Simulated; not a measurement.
CH5AlBN, SMILES `[NH2][Al]1[BH][CH2]1`, one more setting.

```yaml
crystal:
  periodic: [false, false, false]
  atoms:
    - {symbol: N, position_ang: [-0.735334, 1.527428, -1.173953]}
    - {symbol: Al, position_ang: [0.466276, 0.357920, -0.622216]}
    - {symbol: B, position_ang: [1.356704, -1.082574, 0.366428]}
    - {symbol: C, position_ang: [0.023957, -1.015275, 0.966797]}
    - {symbol: H, position_ang: [-0.685834, 2.003842, -2.059966]}
    - {symbol: H, position_ang: [-1.540785, 1.841034, -0.656741]}
    - {symbol: H, position_ang: [2.362229, -1.602785, 0.716683]}
    - {symbol: H, position_ang: [-0.900218, -0.568682, 0.546527]}
    - {symbol: H, position_ang: [-0.258496, -1.507209, 1.899140]}
basis:
  gaussian: {orbitals: cc-pVDZ, fitting: {mean_field: def2-universal-jkfit}}
total_charge: -1
magnetization: {spin_polarized: true, initial_magnetization: 1}
hamiltonian: {xc: {name: HF}}
output: {forces: true}
```

```sh
$ dft run in.yaml --threads 2 --pin off --events-out ev --progress --plain --max-ram 4352MiB
```

Shortened log:

```
Functional definition: HF
445 factors; integrals over basis functions are off by at most 2.3e-1 eV
mean field evaluation 1: about -9840.5172 eV, gradient 1.8e1 eV
mean field evaluation 2: about -9842.5622 eV, gradient 7.8e0 eV
mean field evaluation 4: about -9843.1089 eV, gradient 1.1e0 eV
mean field evaluation 8: about -9843.1948 eV, gradient 9.2e-3 eV
mean field -9843.19478884 eV, -361.7307365326 hartree, gradient 2.5e-5 eV, S^2 0.769237; 3 other end points of the search recorded, 0 dependent functions left out
reference -9843.19478884 eV, -361.7307365326 hartree; 19, 18 occupied and 66, 67 virtual orbitals, 445 factors
Total energy: -9843.19478884 eV, -361.7307365326 hartree
Atom 0 at    -0.735334     1.527428    -1.173953 Å, force    -2.060852     0.688696     0.368954 eV/Å
Atom 1 at     0.466276     0.357920    -0.622216 Å, force     2.949189     0.982480    -2.492913 eV/Å
Atom 2 at     1.356704    -1.082574     0.366428 Å, force    -0.428895    -0.333663    -0.276749 eV/Å
Atom 3 at     0.023957    -1.015275     0.966797 Å, force    -0.293357    -0.870038     1.429208 eV/Å
Atom 4 at    -0.685834     2.003842    -2.059966 Å, force     0.255978    -0.212942     0.346490 eV/Å
Atom 5 at    -1.540785     1.841034    -0.656741 Å, force    -0.345105     0.117946    -0.095133 eV/Å
Atom 6 at     2.362229    -1.602785     0.716683 Å, force     0.242775    -0.341859     0.496004 eV/Å
Atom 7 at    -0.900218    -0.568682     0.546527 Å, force     0.058598    -0.081737    -0.128755 eV/Å
Atom 8 at    -0.258496    -1.507209     1.899140 Å, force    -0.378332     0.051116     0.352893 eV/Å
Dipole moment:    -1.016997     0.279549     0.231337 e Å
```

It took 2.4 s on 2 threads of an Arm Neoverse V2 on a shared host, with 0.11 GiB of host memory at the peak.
